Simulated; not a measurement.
Isoelectronic series with 16 electrons, each ion in its NIST ground configuration. All-electron calculation, scalar-relativistic Kohn-Sham, LDA (Slater exchange, Perdew-Wang correlation), spin-polarised, spherical densities, point nucleus; open shells are filled with parallel spins first (spin-orbit coupling, left out, can overturn this in heavy ions). Program: a radial shooting solver on a logarithmic mesh with Libxc functionals. Total energies (hartree) and mean radii <r> (bohr):

ion,configuration,E (hartree),3p down,3p up,3s down,3s up
Pu78+,[Ne] 3s2 3p4,-21607.3181,0.1366,0.1365,0.1347,0.1346
Am79+,[Ne] 3s2 3p4,-22155.0037,0.1348,0.1347,0.1326,0.1326
Cm80+,[Ne] 3s2 3p4,-22712.8154,0.1330,0.1330,0.1306,0.1305
Bk81+,[Ne] 3s2 3p4,-23280.9987,0.1313,0.1312,0.1286,0.1285
Cf82+,[Ne] 3s2 3p4,-23859.8135,0.1296,0.1296,0.1266,0.1266
Es83+,[Ne] 3s2 3p4,-24449.5352,0.1280,0.1279,0.1247,0.1247
Fm84+,[Ne] 3s2 3p4,-25050.4566,0.1264,0.1263,0.1228,0.1228
Md85+,[Ne] 3s2 3p4,-25662.8890,0.1248,0.1247,0.1209,0.1209
No86+,[Ne] 3s2 3p4,-26287.1640,0.1232,0.1232,0.1191,0.1191
Lr87+,[Ne] 3s2 3p4,-26923.6357,0.1217,0.1217,0.1173,0.1173
Rf88+,[Ne] 3s2 3p4,-27572.6829,0.1202,0.1202,0.1155,0.1155
Db89+,[Ne] 3s2 3p4,-28234.7116,0.1188,0.1187,0.1137,0.1137
Sg90+,[Ne] 3s2 3p4,-28910.1580,0.1173,0.1173,0.1120,0.1120
Bh91+,[Ne] 3s2 3p4,-29599.4916,0.1159,0.1159,0.1103,0.1103
Hs92+,[Ne] 3s2 3p4,-30303.2194,0.1146,0.1145,0.1086,0.1086
Mt93+,[Ne] 3s2 3p4,-31021.8903,0.1132,0.1132,0.1069,0.1069
Ds94+,[Ne] 3s2 3p4,-31756.1000,0.1119,0.1118,0.1052,0.1052

Time and hardware: 17 timed runs behind this needed 0.16 to 0.18 s of wall time each (median 0.17 s), on one thread (processor not recorded).
